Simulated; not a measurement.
The numbers below are computed, except where a source is named.
The dysprosium ion Dy+, 65 electrons, occupied as [Kr] 4d10 4f10 5s1.75 5p6 6s1 5f0.25 (fractional occupations, a model configuration). Code: a radial shooting solver on a logarithmic mesh with Libxc functionals. Model: Dirac Kohn-Sham, RPBE, spin-unpolarised, spherical densities, finite nucleus; open shells fill j = l - 1/2 first; Fermi nuclear charge, rms radius 5.2218 fm.

X-ray form factor f0, the Fourier transform of the density (f0(0) = 65):

sin(theta)/lambda (1/angstrom)  f0 (electrons)
0.05                                    63.837
0.1                                     61.452
0.15                                    58.348
0.2                                     54.949
0.25                                    51.492
0.3                                     48.137
0.4                                     42.106
0.5                                     37.105
0.6                                     32.943
0.8                                     26.398
1                                       21.758
1.25                                    18.044
1.5                                     15.680
2                                       12.135

Run time: the calculation behind this took 0.16 s of wall time on one thread (processor not recorded).
